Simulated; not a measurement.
Isoelectronic series with 16 electrons, each ion in its NIST ground configuration. Calculated with a radial shooting solver on a logarithmic mesh with Libxc functionals: scalar-relativistic Kohn-Sham, SCAN, spin-unpolarised, spherical densities, finite nucleus; meta-GGA in the generalised Kohn-Sham scheme; Fermi nuclear charge, rms radius of each element as measured or else 0.836 A^(1/3) + 0.57 fm. Total energies (hartree) and mean radii <r> (bohr):

ion    configuration  E (hartree)      3p      3s
Ac73+   [Ne] 3s2 3p4  -19016.3087  0.1462  0.1456
Th74+   [Ne] 3s2 3p4  -19515.2344  0.1441  0.1434
Pa75+   [Ne] 3s2 3p4  -20023.8155  0.1422  0.1411
U76+    [Ne] 3s2 3p4  -20540.5168  0.1403  0.1390
Np77+   [Ne] 3s2 3p4  -21067.6710  0.1384  0.1368
Pu78+   [Ne] 3s2 3p4  -21603.0093  0.1366  0.1348
Am79+   [Ne] 3s2 3p4  -22148.6823  0.1348  0.1327
Cm80+   [Ne] 3s2 3p4  -22704.8436  0.1330  0.1307
Bk81+   [Ne] 3s2 3p4  -23270.5717  0.1313  0.1287
Cf82+   [Ne] 3s2 3p4  -23846.3948  0.1296  0.1268
Es83+   [Ne] 3s2 3p4  -24432.8964  0.1280  0.1249
Fm84+   [Ne] 3s2 3p4  -25029.9172  0.1263  0.1230
Md85+   [Ne] 3s2 3p4  -25638.2024  0.1248  0.1211
No86+   [Ne] 3s2 3p4  -26257.7860  0.1232  0.1193
Lr87+   [Ne] 3s2 3p4  -26888.4465  0.1217  0.1175
Rf88+   [Ne] 3s2 3p4  -27531.4362  0.1202  0.1157
Db89+   [Ne] 3s2 3p4  -28186.6073  0.1187  0.1140
Sg90+   [Ne] 3s2 3p4  -28854.2863  0.1173  0.1123
Bh91+   [Ne] 3s2 3p4  -29534.8166  0.1159  0.1106
Hs92+   [Ne] 3s2 3p4  -30228.8261  0.1145  0.1089

Timing: 20 timed runs behind this took 0.05 to 0.07 s of wall time each (median 0.06 s), on one thread (processor not recorded).
